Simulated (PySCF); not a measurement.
## Electronic absorption of C3H10B4

Compound: C3H10B4.
Structure used (PBE0-D3(BJ)/def2-SVP), in Å, numbered top down from 1:
```
atom  x, y, z in Å
C1    -1.0335   -0.6704    0.2341
B2    -1.2847    0.4586    1.2266
B3     0.7439    0.8578   -0.5742
B4    -0.0493    1.6623    0.7993
B5     0.4062   -0.0039    0.9412
C6     0.0194   -0.4844   -0.7045
H7    -1.4025   -1.6869    0.4089
H8    -1.9353    0.4354    2.2337
H9     1.7902    1.1766   -1.0675
H10    0.3070    2.6329    1.4040
H11    1.1730   -0.5460    1.6840
C12    0.5680   -1.6328   -1.4979
H13    0.3863   -2.6032   -1.0108
H14    1.6462   -1.5197   -1.6762
H15    0.0770   -1.6547   -2.4838
H16   -1.3907    1.6617    0.6720
H17   -0.0496    1.9160   -0.5287
```

Computed, not measured: TDDFT wB97X-D/def2-SVPD, vertical, gas phase, core orbitals frozen in the response in PySCF 2.14.0, density-fitted response routines.

List the vertical singlet excitations with oscillator strengths and describe the spectrum.

| state | E (eV) | ν̃ (cm⁻¹) | f | main configurations (H = HOMO, L = LUMO) |
| --- | --- | --- | --- | --- |
| S1 | 6.18 | 49880 | 0.111 | H→L (92%) |
| S2 | 6.59 | 53150 | 0.064 | H→L+1 (76%), H→L+2 (17%) |
| S3 | 7.44 | 60030 | 0.019 | H→L+2 (44%), H→L+3 (15%), H→L+1 (15%) |
| S4 | 7.63 | 61510 | 0.0088 | H→L+3 (37%), H→L+2 (21%), H-2→L (17%) |
| S5 | 7.73 | 62380 | 0.0036 | H-2→L (70%), H→L+3 (17%) |
| S6 | 7.85 | 63300 | 0.105 | H-1→L (84%) |
| S7 | 8.09 | 65210 | 0.046 | H→L+4 (69%), H-1→L+1 (8%) |
| S8 | 8.19 | 66100 | 0.046 | H-1→L+1 (35%), H-2→L+1 (15%), H-1→L+2 (12%) |
| S9 | 8.24 | 66450 | 0.012 | H→L+5 (73%) |
| S10 | 8.37 | 67480 | 0.053 | H-2→L+1 (40%), H-1→L+1 (17%), H-2→L+2 (14%) |

Triplets (Tamm–Dancoff): T1 5.17 eV, H→L (95%); T2 5.75 eV, H→L+1 (62%), H→L+2 (20%), H-1→L (10%); T3 6.38 eV, H-1→L (81%); T4 7.31 eV, H-2→L (55%), H→L+2 (15%), H→L+3 (9%).

The lowest singlet comes at 200 nm (597 kJ/mol) in the ultraviolet; it is of moderate strength; its leading configuration is HOMO→LUMO (92%). The lowest level is also the most intense of those listed (f = 0.111). Löwdin shares by element: HOMO boron 50% or more, carbon 16% or more (atoms not listed hold the other 34%); LUMO carbon 42% or more, boron 18% or more (atoms not listed hold the other 40%). Weighted by f, the mean energy of these states is 7.39 eV. The listed states span 2.18 eV, and the widest gap between neighbours is 0.85 eV (S2 to S3). The oscillator strengths of these states sum to 0.469; summed over the whole spectrum of an exact calculation they would give the number of electrons, 48 (Thomas–Reiche–Kuhn). All these states lie below the vertical ionisation energy of 9.37 eV (ΔSCF). Singlets were solved by full linear response, triplets in the Tamm–Dancoff approximation.

One conformer stands for the species.

Cost: the TDDFT wB97X-D/def2-SVPD run behind this (17 atoms in its input) took 76 s of wall time on one thread of Intel Xeon Platinum 8488C, with a peak memory of 1.2 GiB. The host was shared with other jobs.
